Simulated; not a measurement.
Ba53+, 3 electrons, occupied as [He] 3s1 (not the ground configuration).

All-electron calculation, scalar-relativistic Kohn-Sham, B86b exchange with PBE correlation, spin-polarised, spherical densities, point nucleus; open shells are filled with parallel spins first (spin-orbit coupling, left out, can overturn this in heavy ions). Program: a radial shooting solver on a logarithmic mesh with Libxc functionals.

Energy parts (hartree):
part                      energy
total                 -3412.9771
kinetic                3729.2900
electron-nucleus      -7190.1655
Hartree                  87.6139
exchange-correlation    -39.7155

Orbitals (lengths in bohr, moments of r in powers of bohr):
orbital,occ.,eigenvalue (hartree),<r^2>
1s up,1,-1583.216,0.0008768
1s down,1,-1583.000,0.0008767
3s up,1,-169.8172,0.06360

The highest occupied level is 3s up at -4621.0 eV. Spin moment in Bohr magnetons: 1.

Cost: the run behind this took 0.04 s (wall time) on one thread (processor not recorded).
